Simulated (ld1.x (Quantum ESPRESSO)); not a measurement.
Results of a calculation; reference values are marked as such.
Pseudopotentials across the periodic table

Generated with ld1.x 7.5 (TM, RRKJ, ultrasoft, PAW), atompaw 4.2 or ONCVPSP 4.0.1. The cutoff is in Ry: for ld1.x and atompaw files where the sum of valence levels is converged to 10 mRy in a Bessel basis, for ONCV files where the hardest occupied wave has 1 mHa per electron of residual kinetic energy. The error is the largest all-electron minus pseudo excitation energy over each file’s own test configurations (ionisations up to +4, promotions, holes and added fractions of an electron), all of which were solved. The labels leave out finer settings (local radius, basis sizes, second energies), which also bear on the numbers. Spin-polarised tests are not counted. The rows are a selection from randomly drawn settings: files with unsolved tests, undetermined cutoffs or missed reference levels are left out.

A true bound ghost makes a file unfit for plane-wave use even where its test errors are small: the radial tests pick states by their node count and pass the ghost by.

| element | potential | cutoff (Ry) | largest error (meV) | bound ghosts |
| --- | --- | --- | --- | --- |
| Mn | PAW, PBE, scalar-relativistic, rc 2.30/1.45/2.00 (spd), local smoothed, core correction yes, reference 3p6 3d5 4s1.5 4p0 | 40 | -51 | none |
| Zn | TM, LDA (PZ), scalar-relativistic, rc 2.00/2.80 (sp), local s, core correction no, reference 4s1 4p0 | 10 | +91 | none |
| Ga | TM semilocal, Wu–Cohen, scalar-relativistic, rc 1.75/2.10/2.25 (spd), local p, core correction yes, reference 4s1 4p0 | 12 | -164 | none |
| Rb | TM, PBEsol, fully relativistic, rc 3.10/4.20/4.20 (spd), local d, core correction yes, reference 4d0 5s0.75 5p0 | 6 | -7.6 | s |
| Sn | TM, PBE, scalar-relativistic, rc 2.05/2.30 (sp), local s, core correction yes, reference 5s1.5 5p2.5 | 18 | -260 | none |
| Sb | TM, LDA (PZ), scalar-relativistic, rc 1.55/2.10 (sp), local p, core correction no, reference 5s1.75 5p3.25 | 35 | +148 | none |
| Sb | TM, PBE, fully relativistic, rc 2.00/1.80/1.86 (spd), local s, core correction yes, reference 4d10 5s1.75 5p3.25 | 80 | -262 | none |
| Po | TM semilocal, LDA (PZ), scalar-relativistic, rc 1.65/2.35 (sp), local s, core correction no, reference 6s2 6p4 | 30 | +76 | none |

Fill in the row for Ta: PAW, PBEsol, scalar-relativistic, rc 1.80/2.60/2.80 (spd), local smoothed, core correction yes, reference 5s2 5p6 5d3 6s1 6p1.

cutoff 21 Ry, largest error -158 meV, bound ghosts: none.

Time and hardware: 9 timed runs behind this took 1.4 to 2.7 s of wall time each (median 1.9 s), on one thread (processor not recorded).
